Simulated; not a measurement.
Born–Oppenheimer molecular dynamics of ClH5Sn (7 atoms, charge 0, multiplicity 1). It starts at the highest image of a converged band. Of that band: A vibrational analysis at the climbing image gives 2 clearly imaginary modes (938i, 129i cm⁻¹): a point of higher order, so a lower path passes nearby.

The calculation used an electronic-structure code, RKS PBE-D4/def2-TZVP.

```json
{"ensemble": "NVE (velocity Verlet)", "time step": "0.5 fs", "steps asked": "200", "starting velocities drawn for": "100 K", "seed": "11251"}
```

First frame:

```xyz
7
Properties=species:S:1:pos:R:3
Sn -0.238 0.000 -0.179
Cl -0.045 0.000 2.690
H 1.459 0.000 0.052
H -0.756 1.452 -0.937
H -0.756 -1.452 -0.937
H -1.879 0.000 0.907
H -1.341 0.000 1.720
```

(1) What does the run give?

(2) What happens to the structure?

(3) How do temperature and energy run in time?

Answers

(1) The run went to its last step.

| Item | Value |
| --- | --- |
| steps done | 200 |
| time covered | 100 fs |
| mean temperature over the second half | 2122 K |
| spread of the potential energy over the second half | 25.0 meV per atom |
| mean potential energy of the second half above the start | -186.7 meV per atom |

The conserved energy stayed within 0.093 meV per atom of its start (net change 0.013 meV per atom), so the integration is sound. The kinetic energy rose, since the run started high on the potential surface and went downhill. It ends in pieces (ClH3Sn + H2), so much of that is their flight and rotation, not heat. A run of 0.1 ps of so small a system gives no equilibrium averages. The orbitals stay closed-shell, which can raise the energy where a bond breaks towards radicals; this wasn't checked here.

(2) Between its relaxed ends the band would form Sn1–H6, Cl2–H7 and break Sn1–Cl2, H6–H7. These pairs go: Sn1–H6 1.97 → 8.93 Å, Cl2–H7 1.62 → 9.41 Å, Sn1–Cl2 2.87 → 2.66 Å, H6–H7 0.98 → 0.78 Å. In the last frame they stand as before the step (other bonds may differ from the relaxed reactants and products). It ends as ClH3Sn + H2. Pairs count as bonded within 1.25 times the sum of covalent radii (0.12 Å more for H–H). The details hang on the random start.

(3) 
```tsv
time (fs)	T (K)	potential energy less start (eV)	conserved less start (meV/atom)
0	100	0.000	0.00
3	76	0.016	0.01
6	69	0.020	0.02
9	113	-0.008	0.01
12	194	-0.061	0.03
15	389	-0.187	0.00
18	661	-0.362	0.04
21	1057	-0.619	0.00
24	1467	-0.884	-0.07
27	1787	-1.090	-0.04
30	2026	-1.245	0.03
33	2238	-1.382	-0.02
36	2399	-1.487	-0.07
39	2489	-1.545	-0.03
42	2534	-1.573	0.03
45	2544	-1.579	0.02
48	2510	-1.558	-0.07
51	2396	-1.485	-0.09
54	2194	-1.353	-0.01
57	1955	-1.199	0.05
60	1751	-1.067	0.01
63	1641	-0.996	-0.06
66	1647	-1.000	-0.04
69	1783	-1.087	0.03
72	2012	-1.236	0.03
75	2245	-1.386	-0.04
78	2407	-1.492	-0.09
81	2453	-1.521	-0.04
84	2410	-1.493	0.03
87	2366	-1.464	0.00
90	2322	-1.436	-0.06
93	2252	-1.391	-0.04
96	2166	-1.335	0.02
99	2081	-1.280	0.04
```

Time of the run: 2.8 min on 4 threads of Arm Neoverse V1, on a shared host, peak memory 0.19 GiB.
